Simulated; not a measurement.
Geometry optimisation, DFT PBEsol, scalar-relativistic, plane waves, PAW.

The input (input.yaml):

```yaml
crystal:
  lattice:
    - [7.398, 0.0, 0.0]
    - [-3.699, 6.406856, 0.0]
    - [0.0, 0.0, 11.0]
  atoms:
    - { symbol: C, position: [0.0, 0.0, 0.0909091] }
    - { symbol: C, position: [0.2222222, 0.1111111, 0.0909091] }
    - { symbol: C, position: [0.0, 0.3333333, 0.0909091] }
    - { symbol: C, position: [0.2222222, 0.4444444, 0.0909091] }
    - { symbol: C, position: [0.0, 0.6666667, 0.0909091] }
    - { symbol: C, position: [0.2222222, 0.7777778, 0.0909091] }
    - { symbol: C, position: [0.3333333, 0.0, 0.0909091] }
    - { symbol: C, position: [0.5555556, 0.1111111, 0.0909091] }
    - { symbol: C, position: [0.3333333, 0.3333333, 0.0909091] }
    - { symbol: C, position: [0.5555556, 0.4444444, 0.0909091] }
    - { symbol: C, position: [0.3333333, 0.6666667, 0.0909091] }
    - { symbol: C, position: [0.5555556, 0.7777778, 0.0909091] }
    - { symbol: C, position: [0.6666667, 0.0, 0.0909091] }
    - { symbol: C, position: [0.8888889, 0.1111111, 0.0909091] }
    - { symbol: C, position: [0.6666667, 0.3333333, 0.0909091] }
    - { symbol: C, position: [0.8888889, 0.4444444, 0.0909091] }
    - { symbol: C, position: [0.6666667, 0.6666667, 0.0909091] }
    - { symbol: C, position: [0.8888889, 0.7777778, 0.0909091] }
    - { symbol: H, position: [0.2609699, 0.8555685, 0.2263636] }
    - { symbol: H, position: [0.3561249, 0.9689141, 0.2263636] }
basis:
  ecutwfc: 420.0
kpoints:
  mp_grid: { grid: [2, 2, 1] }
hamiltonian:
  xc: pbesol
  pseudopotentials: { kind: paw, paw: { folder: soft_1 } }
scf:
  occupations: { method: gaussian, width: 0.05 }
  lower_state_search: "off"
relax:
  f_tol: 0.03
  max_steps: 60
  adjacent_minimum: "off"
```

Command:

```bash
$ dft run input.yaml --threads 1 --pin off --max-ram 3072MiB --backend cpu --events-out ev --progress --plain --runs-dir out
```

Problem. Where does it end, and by what steps?

Solution. It converged. The force dipped under the threshold on the way, but the program's further checks kept it going. Limits of this set-up: coarse k mesh, slab without dipole correction, no dispersion correction for a molecule that may bind weakly, PAW files made for another functional. After 35 steps the energy has fallen by 2.690 eV; H19 moved furthest, 2.08 Å.

```tsv
step	energy less start (eV)	largest force component (eV/Å)	accepted
0	0.0000	3.305	yes
2	-2.0514	0.957	yes
4	-2.5330	0.270	yes
6	-2.6615	0.148	yes
8	-2.6746	0.207	yes
10	-2.6833	0.034	yes
12	-2.6846	0.045	yes
14	-2.6851	0.052	yes
16	-2.6856	0.091	yes
18	-2.6865	0.061	yes
20	-2.6860	0.088	no
22	-2.6871	0.061	yes
24	-2.6876	0.067	yes
26	-2.6879	0.051	yes
28	-2.6882	0.118	yes
30	-2.6889	0.027	yes
32	-2.6893	0.073	yes
34	-2.6897	0.021	yes
35	-2.6897	0.021	yes
```

```xyz
20
Lattice="7.3980 0.0000 0.0000 -3.6990 6.4069 0.0000 0.0000 0.0000 11.0000" Properties=species:S:1:pos:R:3
C -0.105 0.008 0.838
C 1.135 0.724 0.837
C -1.323 2.143 0.838
C -0.105 2.847 0.838
C -2.564 4.266 0.837
C -1.323 4.982 0.837
C 2.376 0.007 0.837
C 3.594 0.711 0.838
C 1.135 2.131 0.838
C 2.376 2.847 0.838
C -0.105 4.279 0.837
C 1.135 4.995 0.837
C 4.834 -0.005 0.838
C 6.075 0.711 0.838
C 3.594 2.144 0.838
C 4.834 2.860 0.838
C 2.376 4.279 0.838
C 3.594 4.982 0.838
H -0.177 5.621 4.279
H -0.247 6.006 3.626
```

Whether the end is a true minimum wasn't checked by a vibrational analysis.

Run time: 3.1 min on 1 thread of Arm Neoverse V2 (shared host), peak memory 0.58 GiB.
